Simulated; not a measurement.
Mo3+, configuration [Kr] 4d3. Calculated with a radial shooting solver on a logarithmic mesh with Libxc functionals: Dirac Kohn-Sham, PBE, spin-unpolarised, spherical densities, finite nucleus; open shells fill j = l - 1/2 first; Fermi nuclear charge, rms radius 4.4091 fm.

X-ray form factor f0, the Fourier transform of the density (f0(0) = 39):

| sin(theta)/lambda (1/angstrom) | f0 (electrons) |
|---|---|
| 0.05 | 38.532 |
| 0.1 | 37.221 |
| 0.15 | 35.299 |
| 0.2 | 33.052 |
| 0.25 | 30.732 |
| 0.3 | 28.515 |
| 0.4 | 24.721 |
| 0.5 | 21.824 |
| 0.6 | 19.576 |
| 0.8 | 16.001 |
| 1 | 12.953 |
| 1.25 | 9.902 |
| 1.5 | 7.844 |
| 2 | 5.820 |

Time and hardware: the run behind this took 0.14 s (wall time) on one thread (processor not recorded).
